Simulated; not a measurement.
# Molecular dynamics of ClF3H2SSi

The input (input.yaml):

```yaml
crystal:
  periodic: [false, false, false]
  atoms:
    - { symbol: Si, position_ang: [-0.365973, 0.096099, -0.104031] }
    - { symbol: Cl, position_ang: [-0.084039, 0.684371, 2.199638] }
    - { symbol: F, position_ang: [0.742854, -1.036836, 0.151036] }
    - { symbol: F, position_ang: [0.049699, 1.601419, -0.461118] }
    - { symbol: F, position_ang: [-0.842168, -0.386328, -1.578395] }
    - { symbol: S, position_ang: [-2.466102, -0.290976, 0.72403] }
    - { symbol: H, position_ang: [-2.267308, -1.629882, 0.772735] }
    - { symbol: H, position_ang: [-1.603963, 0.089333, 1.951804] }
basis:
  gaussian: { orbitals: def2-SVP }
hamiltonian:
  xc: pbe0
  dispersion: d4
md:
  timestep: 0.5
  n_steps: 200
  ensemble: nve
  temperature: 300.0
  initial_velocities: maxwell_boltzmann
  seed: 6322
```

Launched with:

```bash
$ dft run input.yaml --threads 2 --pin off --max-ram 3072MiB --backend cpu --events-out ev --progress --plain --runs-dir out
```

It starts at the highest image of a converged band. Of that band: Beside the main top the profile has a ripple of under 15 meV (maxima at images 3, 6), which may be a very shallow well or noise. A vibrational analysis at the climbing image gives one clearly imaginary mode, 589i cm⁻¹: a first-order saddle point.

Output, in part (step lines, the closing report, with atoms numbered from 0):

```
md step     0: t =     0.00 fs  T =   300.0 K  F+E_penalty+E_count = -39388.70227871 eV  E_kin = 0.232668 eV  conserved = -39388.46961071 eV  (24 SCF iters)
md step     1: t =     0.50 fs  T =   297.6 K  F+E_penalty+E_count = -39388.70043173 eV  E_kin = 0.230841 eV  conserved = -39388.46959100 eV  (26 SCF iters)
md step     2: t =     1.00 fs  T =   291.0 K  F+E_penalty+E_count = -39388.69523244 eV  E_kin = 0.225698 eV  conserved = -39388.46953476 eV  (26 SCF iters)
md step     3: t =     1.50 fs  T =   281.2 K  F+E_penalty+E_count = -39388.68755440 eV  E_kin = 0.218099 eV  conserved = -39388.46945522 eV  (26 SCF iters)
md step     4: t =     2.00 fs  T =   269.8 K  F+E_penalty+E_count = -39388.67863110 eV  E_kin = 0.209257 eV  conserved = -39388.46937396 eV  (25 SCF iters)
md step     5: t =     2.50 fs  T =   258.4 K  F+E_penalty+E_count = -39388.66971941 eV  E_kin = 0.200405 eV  conserved = -39388.46931433 eV  (26 SCF iters)
md step     6: t =     3.00 fs  T =   248.1 K  F+E_penalty+E_count = -39388.66173413 eV  E_kin = 0.192439 eV  conserved = -39388.46929463 eV  (25 SCF iters)
md step     7: t =     3.50 fs  T =   239.4 K  F+E_penalty+E_count = -39388.65498524 eV  E_kin = 0.185668 eV  conserved = -39388.46931692 eV  (25 SCF iters)
[... lines left out ...]
Total energy: -39389.44847188 eV, -1447.5355322146 hartree
Atom 0 at    -0.663084    -0.098035    -0.566676 Å, force     0.629823    -0.221800     1.507890 eV/Å
Atom 1 at     0.280986     0.985861     2.914596 Å, force    -0.103697    -0.710668     1.384599 eV/Å
Atom 2 at     0.481304    -0.925142     0.206256 Å, force    -0.193636    -0.276233    -0.568773 eV/Å
Atom 3 at    -0.158198     1.398567    -0.312174 Å, force    -0.102276     0.289763    -0.736237 eV/Å
Atom 4 at    -0.693190    -0.496495    -2.123294 Å, force    -0.121542     0.287853     0.472337 eV/Å
Atom 5 at    -2.450357    -0.386754     0.518018 Å, force     0.254808    -0.066521    -0.588989 eV/Å
Atom 6 at    -3.104056    -0.244468    -0.648712 Å, force    -0.437488    -0.026023    -0.082897 eV/Å
Atom 7 at     0.212807     0.350687     4.093752 Å, force     0.074007     0.723630    -1.387932 eV/Å
Dipole moment:    -0.384705    -0.145796     0.119083 e Å
```

The steps, from the saved trajectory:

| time (fs) | T (K) | potential energy less start (eV) | conserved less start (meV/atom) |
| --- | --- | --- | --- |
| 0 | 300 | 0.000 | 0.00 |
| 3 | 248 | 0.041 | 0.04 |
| 6 | 193 | 0.083 | 0.02 |
| 9 | 115 | 0.144 | 0.05 |
| 12 | 125 | 0.136 | 0.02 |
| 15 | 125 | 0.136 | 0.05 |
| 18 | 158 | 0.110 | 0.01 |
| 21 | 125 | 0.136 | 0.04 |
| 24 | 138 | 0.126 | 0.02 |
| 27 | 157 | 0.111 | 0.05 |
| 30 | 240 | 0.047 | 0.01 |
| 33 | 271 | 0.023 | 0.03 |
| 36 | 339 | -0.030 | 0.03 |
| 39 | 446 | -0.113 | 0.02 |
| 42 | 542 | -0.188 | 0.03 |
| 45 | 684 | -0.297 | 0.03 |
| 48 | 820 | -0.403 | 0.01 |
| 51 | 946 | -0.501 | -0.01 |
| 54 | 997 | -0.541 | 0.02 |
| 57 | 1051 | -0.583 | 0.01 |
| 60 | 1079 | -0.603 | 0.05 |
| 63 | 1193 | -0.693 | -0.04 |
| 66 | 1223 | -0.716 | 0.05 |
| 69 | 1335 | -0.803 | -0.05 |
| 72 | 1302 | -0.777 | 0.07 |
| 75 | 1360 | -0.822 | -0.05 |
| 78 | 1263 | -0.747 | 0.07 |
| 81 | 1291 | -0.769 | -0.04 |
| 84 | 1242 | -0.731 | 0.05 |
| 87 | 1292 | -0.769 | -0.01 |
| 90 | 1282 | -0.762 | 0.03 |
| 93 | 1291 | -0.769 | 0.00 |
| 96 | 1276 | -0.757 | -0.01 |
| 99 | 1269 | -0.751 | 0.03 |

The run went to its last step. The conserved energy stayed within 0.09 meV per atom of its start (net change 0.044 meV per atom), so the integration is sound. The kinetic energy rose, since the run started high on the potential surface and went downhill. It ends in pieces (ClH + F3HSSi), so much of that is their flight and rotation, not heat. A run of 0.1 ps of so small a system gives no equilibrium averages. The orbitals stay closed-shell, which can raise the energy where a bond breaks towards radicals; this wasn't checked here.

Between its relaxed ends the band would form Si1–S6, Cl2–H8 and break Si1–Cl2, S6–H8. These pairs go: Si1–S6 2.29 → 2.11 Å, Cl2–H8 1.65 → 1.34 Å, Si1–Cl2 2.39 → 3.77 Å, S6–H8 1.55 → 4.52 Å. In the last frame they stand as after the step (other bonds may differ from the relaxed reactants and products). It ends as ClH + F3HSSi. Pairs count as bonded within 1.25 times the sum of covalent radii (0.12 Å more for H–H).

Last frame:

```xyz
8
Properties=species:S:1:pos:R:3
Si -0.663 -0.098 -0.567
Cl 0.281 0.986 2.915
F 0.481 -0.925 0.206
F -0.158 1.399 -0.312
F -0.693 -0.496 -2.123
S -2.450 -0.387 0.518
H -3.104 -0.244 -0.649
H 0.213 0.351 4.094
```

Run time: 9.9 min on 2 threads of Arm Neoverse V1 (shared host), peak memory 0.25 GiB.
